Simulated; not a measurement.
A set of 12 reactions (substitution), with CCSD(T)/CBS values in kJ/mol:

```tsv
reaction	ΔE
`C[SiH2]OCF` + `OBO` → `OBOCF` + `C[SiH2]O`	7.3
`COC(=O)CC(=O)C(C)C` + `OCC1CO1` → `CC(C)OCC1CO1` + `COC(=O)CC=O`	60.4
`CC[O][GaH][F]` + H–F → `FC[O][GaH][F]` + CH₄	8.5
`CC(S)[SiH2]F` + `C[Si](O)(O)Cl` → `CO[Si](C)(O)Cl` + `F[SiH2]CS`	61.7
`FC1(F)OC1Cl` + H–F → `FC1OC1(F)F` + HCl	8.3
`C[CH](C)[Ga]([OH])[OH]` + `C[O][GeH]([SH])[Cl]` → `C[O][GeH]([Cl])[S]C` + `C[CH2][Ga]([OH])[OH]`	6.1
`[CH3][Ge]([NH2])([NH2])[NH2]` + `N=CCl` → `C/N=C/Cl` + `[NH2][GeH]([NH2])[NH2]`	61.8
`CC(C)(C)C=O` + H–F → `CC(C)(F)C=O` + CH₄	27.5
`C=C[CH2][Ga]([F])[F]` + `CC[SeH]` → `C=C[Se]CC` + `[CH3][Ga]([F])[F]`	-11.8
`CC(C)[NH][Al]([F])[F]` + `[OH][GaH][F]` → `CC(C)[O][GaH][F]` + `[NH2][Al]([F])[F]`	-2.7
`CC[O][SbH][SiH3]` + `[OH][Al]([F])[F]` → `C[O][Al]([F])[F]` + `C[O][SbH][SiH3]`	78.5
`CC(S)[SiH2]F` + NH₃ → `CC(N)[SiH2]F` + H₂S	43.3
```

Isolated molecules relaxed with PBE0-D4/def2-TZVP; ΔE leaves out vibrations. CCSD(T)/CBS adds triple-zeta CCSD(T) − MP2 to the extrapolated MP2 energy (def2 sets, frozen cores). This one scheme is used for every species. Functionals use def2-TZVPP. B3LYP here is the variant with VWN-RPA as its local correlation; programs differ in this. Elements past krypton have def2 core potentials. For Ga, Ge, Sb, Se outer-core shells are correlated without core-valence functions, which leaves a few kJ/mol of doubt a bond. Scalar relativity is left out up to krypton. One conformer a species, not always the lowest. Close contacts that the SMILES don't draw, and that count in the energies: Ga···F 2.19 Å in `FC[O][GaH][F]`.

**Question.** Give the mean, mean absolute and largest difference (level minus CCSD(T)/CBS, kJ/mol) for: PBE-D4, r2SCAN-D4, B3LYP-D4, B2PLYP, PBE, PBE0, B3LYP, CCSD/def2-TZVPP, CCSD(T)/def2-TZVPP, HF/def2-QZVPP, MP2/def2-QZVPP, SCS-MP2/def2-QZVPP, HF/CBS(def2), CCSD/CBS(def2). (An estimate is asked.)

**Answer.** The program gave:
```
             level   mean  mean absolute  largest
            PBE-D4   -4.3            4.6    -13.5
         r2SCAN-D4   -6.0            6.3    -20.1
          B3LYP-D4   -6.9            7.3    -18.9
            B2PLYP   -6.1            6.1    -16.8
               PBE   -6.3            6.4    -20.2
              PBE0   -4.8            5.2    -14.6
             B3LYP  -10.1           10.3    -29.2
   CCSD/def2-TZVPP   -3.1            3.8     -9.7
CCSD(T)/def2-TZVPP   -2.1            2.6     -7.7
     HF/def2-QZVPP  -13.3           15.2    -31.4
    MP2/def2-QZVPP    3.8            5.1     11.6
SCS-MP2/def2-QZVPP   -0.5            1.4     -3.3
      HF/CBS(def2)  -13.3           15.2    -31.3
    CCSD/CBS(def2)   -1.0            1.6     -3.2
```

The largest T1 diagnostic in the set is 0.015, for `COC(=O)CC=O` (customary mark 0.02).

CCSD(T)/CBS is a level of theory with its own doubt, and the functionals carry their triple-zeta basis error, so these figures describe this set and don't rank the functionals.

Wall-clock times of runs on species here (2 to 22 atoms): PBE-D4/def2-TZVPP single point (44 runs), 0.2 to 12 s each on 2 to 4 threads, plus one NVIDIA H100 GPU for 10 of the runs; r2SCAN-D4/def2-TZVPP single point (44 runs), 0.45 to 14 s each on 2 to 4 threads, plus one NVIDIA H100 GPU for 10 of the runs; B3LYP-D4/def2-TZVPP single point (44 runs), 0.25 to 12 s each on 2 to 4 threads, plus one NVIDIA H100 GPU for 10 of the runs; MP2/def2-QZVPP single point (36 runs), 3.7 to 51 s each on 2 to 4 threads, plus one NVIDIA H100 GPU for 11 of the runs; PBE0-D4/def2-TZVP relaxation (44 runs), 0.6 s to 3.1 min each on 2 to 4 threads, plus one NVIDIA H100 GPU for 11 of the runs; PBE0-D4/def2-TZVP vibrational analysis (33 runs), 1.2 s to 5.4 min each on 2 to 4 threads, plus one NVIDIA H100 GPU for one of the runs. They ran on various AMD EPYC, Arm Neoverse and Intel Xeon processors (where recorded). Some hosts and some GPUs were shared, and the program was a development build.
